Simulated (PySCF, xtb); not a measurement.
Se(OMe)(SeH) (CH4OSe2), SMILES [Se](OC)[SeH]. Other conformers were not sampled.

Harmonic wavenumbers (cm⁻¹) from GFN2-xTB run with xtb at its own minimum, in rising order: 70, 140, 203, 255, 262, 293, 502, 652, 1022, 1130, 1134, 1403, 1463, 1474, 1900, 2910, 2944, 2994.

Question: What does PySCF with PBE0-D3(BJ)/def2-SVP give at its own minimum? (Estimate from the structure and the level; the computed values follow.)

Answer: 88, 152, 232, 294, 309, 366, 604, 741, 1106, 1170, 1184, 1444, 1452, 1478, 2400, 3011, 3097, 3148. Paired by order, the mean absolute difference is 86 cm⁻¹ and the zero-point energies are 29.7 and 31.8 kcal/mol.
